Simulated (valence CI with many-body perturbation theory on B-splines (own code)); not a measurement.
**Energy levels of Hs27+**

Computed by configuration interaction combined with many-body perturbation theory (CI+MBPT): three valence electrons over a frozen Dirac-Fock core [Xe] 4f14 5d10, a basis of 7 s, 7 p, 7 d, 7 f, 4 g, 2 h functions for each j, with the one-electron correlation potential Σ1, the two-electron term Σ2, the three-electron term Σ3, Breit, model QED; selected CI, second order for the rest, scaled by the run's own slope (own B-spline code, finite nucleus).

The last digits are not significant, and no measured levels were compared; by estimate large intervals hold to a few tenths of a per cent, small ones and those within an open d or f shell to about a per cent. Excitations out of the core, of the other parity, are not computed and may begin above about 146 eV (a cautious bound); beyond it only levels of the ground parity were kept, without lifetimes. The start configuration was taken from a lighter ion of the sequence.

Levels 46 to 90 of 189, with energies above the lowest level, (5f5/2^3) J=9/2. "Leading %" is the weight of the configuration and term that name the level; weights of strongly mixed levels are sums over their largest components and can fall short. In the jj column 3d3/2^4 stands for four electrons in 3d with j = 3/2. Lifetimes count E1, E2, E3, M1 and M2 decay at the calculated energies, and are blank where another channel may lead or the interval is too uncertain; long ones can be off by a factor of two.

```csv
No.,Configuration,Term,J,E (cm⁻¹),Leading %,Second component,Leading jj,Lifetime
46,5f3,4G°,11/2,136830,40,34 % 5f3 2I°,5f5/2 5f7/2^2 (94 %),30.5 μs
47,5f2 6s,4F,9/2,137730,50,45 % 5f2 6s 2G,5f7/2^2 6s (99 %),33.2 μs
48,5f2 6s,2I,13/2,138970,58,41 % 5f2 6s 4H,5f7/2^2 6s (78 %),28.5 μs
49,5f3,2I°,13/2,140570,87,12 % 5f3 2K°,5f5/2 5f7/2^2 (98 %),167 μs
50,5f3,2D°,3/2,143570,47,37 % 5f3 4D°,5f5/2 5f7/2^2 (96 %),4.43 μs
51,5f3,2L°,17/2,144210,100,,5f5/2 5f7/2^2 (100 %),739 μs
52,5f2 6s,2F,7/2,148360,59,30 % 5f2 6s 2G,5f7/2^2 6s (97 %),9.70 μs
53,5f2 6s,2H,11/2,148540,55,35 % 5f2 6s 2I,5f7/2^2 6s (93 %),10.3 μs
54,5f3,2F°,5/2,149920,50,30 % 5f3 4D°,5f5/2 5f7/2^2 (96 %),10.5 μs
55,5f2 6s,2D,5/2,161080,50,40 % 5f2 6s 4P,5f7/2^2 6s (99 %),9.68 μs
56,5f3,2F°,7/2,161930,42,41 % 5f3 2G°,5f5/2 5f7/2^2 (57 %),9.35 μs
57,5f3,2G°,9/2,162650,75,10 % 5f3 2H°,5f5/2 5f7/2^2 (65 %),23.0 μs
58,5f3,2K°,15/2,166340,55,28 % 5f3 4I°,5f7/2^3 (88 %),124 μs
59,5f2 6s,2P,3/2,170400,56,36 % 5f2 6s 2D,5f7/2^2 6s (92 %),2.22 μs
60,5f3,2F°,7/2,171680,55,35 % 5f3 2G°,5f5/2 5f7/2^2 (88 %),1.36 μs
61,5f3,2G°,9/2,178360,56,27 % 5f3 2H°,5f7/2^3 (70 %),8.56 μs
62,5f3,2H°,11/2,184970,53,29 % 5f3 4G°,5f7/2^3 (93 %),9.93 μs
63,5f3,2D°,3/2,185050,46,37 % 5f3 2P°,5f7/2^3 (97 %),22.8 μs
64,5f3,2D°,5/2,191690,54,29 % 5f3 2F°,5f7/2^3 (57 %),4.66 μs
65,5f2 6s,2S,1/2,210240,77,12 % 5f2 6s 4P,5f7/2^2 6s (94 %),2.02 μs
66,5f3,2F°,5/2,227480,87,8 % 5f3 2D°,5f5/2 5f7/2^2 (58 %),1.59 μs
67,5f3,2F°,7/2,235440,69,18 % 5f3 2G°,5f7/2^3 (82 %),1.64 μs
68,5f2 6p,4I°,9/2,379010,56,33 % 5f2 6p 2H°,5f5/2^2 6p1/2 (99 %),71.4 ps
69,5f 6s 6p,4G,5/2,395480,64,14 % 5f 6s 6p 4F,5f5/2 6s 6p1/2 (100 %),1.75 ns
70,5f2 6p,2G°,7/2,396690,41,35 % 5f2 6p 4H°,5f5/2^2 6p1/2 (99 %),63.4 ps
71,5f2 6p,4G°,5/2,397460,51,37 % 5f2 6p 2F°,5f5/2^2 6p1/2 (97 %),69.0 ps
72,5f2 6p,2D°,3/2,407510,44,33 % 5f2 6p 4F°,5f5/2^2 6p1/2 (95 %),65.4 ps
73,5f 6s 6p,4G,7/2,418480,41,31 % 5f 6s 6p 2G,5f5/2 6s 6p1/2 (97 %),151 ps
74,5f 6s 6p,4F,3/2,424490,51,37 % 5f 6s 6p 2D,5f5/2 6s 6p1/2 (99 %),152 ps
75,5f 6s 6p,2D,5/2,425910,28,20 % 5f 6s 6p 4D,5f5/2 6s 6p1/2 (98 %),139 ps
76,5f2 6p,2P°,1/2,436200,34,32 % 5f2 6p 4D°,5f5/2^2 6p1/2 (77 %),91.1 ps
77,5f2 6p,4I°,11/2,438070,52,18 % 5f2 6p 2I°,5f5/2 5f7/2 6p1/2 (100 %),68.0 ps
78,5f2 6p,4H°,9/2,438620,28,21 % 5f2 6p 4G°,5f5/2 5f7/2 6p1/2 (100 %),67.2 ps
79,5f2 6p,4G°,7/2,442430,36,18 % 5f2 6p 4F°,5f5/2 5f7/2 6p1/2 (99 %),68.1 ps
80,5f2 6p,4F°,5/2,446420,36,24 % 5f2 6p 4D°,5f5/2 5f7/2 6p1/2 (99 %),67.1 ps
81,5f2 6p,2H°,9/2,452270,31,13 % 5f2 6p 4G°,5f5/2 5f7/2 6p1/2 (99 %),64.3 ps
82,5f 6s 6p,4D,7/2,453980,38,27 % 5f 6s 6p 4F,5f7/2 6s 6p1/2 (99 %),1.70 ns
83,5f2 6p,2F°,7/2,456820,36,20 % 5f2 6p 4G°,5f5/2 5f7/2 6p1/2 (99 %),63.2 ps
84,6s2 6p,2P°,1/2,460620,77,12 % 5f2 6p 4D°,6s^2 6p1/2 (77 %),243 ps
85,5f2 6p,2D°,3/2,464270,27,24 % 5f2 6p 4D°,5f5/2 5f7/2 6p1/2 (95 %),67.7 ps
86,5f2 6p,2K°,13/2,465020,40,36 % 5f2 6p 2I°,5f5/2 5f7/2 6p1/2 (90 %),68.2 ps
87,5f2 6p,2H°,11/2,470410,40,32 % 5f2 6p 4G°,5f5/2 5f7/2 6p1/2 (82 %),63.5 ps
88,5f2 6p,4P°,1/2,471470,47,29 % 5f2 6p 4D°,5f5/2 5f7/2 6p1/2 (100 %),68.5 ps
89,5f2 6p,2F°,5/2,473240,28,18 % 5f2 6p 2D°,5f5/2 5f7/2 6p1/2 (96 %),64.2 ps
90,5f 6s 6p,2G,9/2,476830,38,33 % 5f 6s 6p 4G,5f7/2 6s 6p1/2 (99 %),149 ps
```

The run behind this took 3.3 min of wall time on one thread of Arm Neoverse N1. The host was shared, so the time is rough.
